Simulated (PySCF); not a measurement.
Magnetic shielding above rings: a mixed set.

NICS = −σ at a ghost point: NICS(0) at the centroid of the ring atoms, NICS(1) 1 Å to either side along the normal of their mean plane, zz for the tensor component along that normal. Level: GIAO PBE0/pcSseg-1 (PySCF, non-relativistic, gas phase) on the GFN2-xTB geometries, one conformer each. Atom numbers follow the mapped SMILES.

Task: Order these rings by mean NICS(1)zz, lowest (most negative) first (ppm).
A. ring C4–C5–C6–C8–O9 in `[CH3:1][CH2:2][CH2:3][C@H:4]1[CH2:5][C:6](=[O:7])[CH2:8][O:9]1`
B. ring C2–C3–S4–C5–C9 in `[CH3:1][c:2]1[cH:3][s:4][c:5]([C:6](=[O:7])[F:8])[cH:9]1`
C. ring C4–C6–S7–Si8–C9 in `[CH3:1][C:2]#[C:3][C@@:4]1([F:5])[CH2:6][S:7][SiH2:8][C@@H:9]1[CH3:10]`
D. ring N2–C3–C4–N5–P7 in `[CH3:1][N:2]1[CH:3]=[CH:4][N:5]([CH3:6])[P+:7]1([CH3:8])[CH3:9]` (charge +1)
E. ring C6–C7–C8 in `[F:1][C:2]([F:3])([F:4])[CH2:5][CH:6]1[CH2:7][CH2:8]1`
F. ring N5–C6–C7–O8–C9 in `[CH3:1][C@H:2]([SH:3])[CH2:4][n+:5]1[cH:6][cH:7][o:8][cH:9]1` (charge +1)
G. ring C3–C4–C5–C6–C8–C9 in `[CH3:1][O:2][C@H:3]1[CH2:4][CH2:5][C@H:6]([CH3:7])[CH2:8][CH2:9]1`

Result: F (-26.8), B (-24.5), E (-22.7), D (-4.9), A (-3.2), C (-2.1), G (2.6).

```csv
SMILES,ring,NICS(0),NICS(1),NICS(1)zz,HOMA,rms pucker (Å),ring atoms with four or more neighbours
C[C@H](S)C[n+]1ccoc1,5-membered ring with N and O; formal bonds all aromatic,-12.8,-10.0,-26.8,0.72,0.00,0
Cc1csc(C(=O)F)c1,5-membered ring with S; formal bonds all aromatic,-11.9,-11.1,-24.5,0.88,0.00,0
FC(F)(F)CC1CC1,3-membered carbocycle; formal bonds all single,-44.1,-8.7,-22.7,–,0.00,3
CN1C=CN(C)[P+]1(C)C,"5-membered ring with 2 N and P; formal bonds 1 double, 4 single",-7.7,-3.4,-4.9,–,0.00,1
CCC[C@H]1CC(=O)CO1,5-membered ring with O; formal bonds all single,-0.3,-2.0,-3.2,–,0.13,3
CC#C[C@@]1(F)CS[SiH2][C@@H]1C,5-membered ring with S and Si; formal bonds all single,-6.2,-4.3,-2.1,–,0.21,4
CO[C@H]1CC[C@H](C)CC1,6-membered carbocycle; formal bonds all single,-3.4,-3.0,2.6,–,0.24,6
```

NICS(0) gives another order. The isotropic NICS(1) gives another order. HOMA uses Krygowski's 1993 parameters; it is left out where a ring has a four-coordinate atom, a triple bond, no multiple bond or a kind of bond without parameters. NICS(1) and NICS(1)zz are means over the two faces.

Time and hardware: 7 timed runs behind this (PBE0/pcSseg-1 NMR shielding; inputs of 14 to 25 atoms) took 26 s to 3 min of wall time each (median 71 s), on one thread of Intel Xeon at 2.5 GHz or Intel Xeon at 2.7 GHz (where recorded). Some machines were shared, so the times are rough.
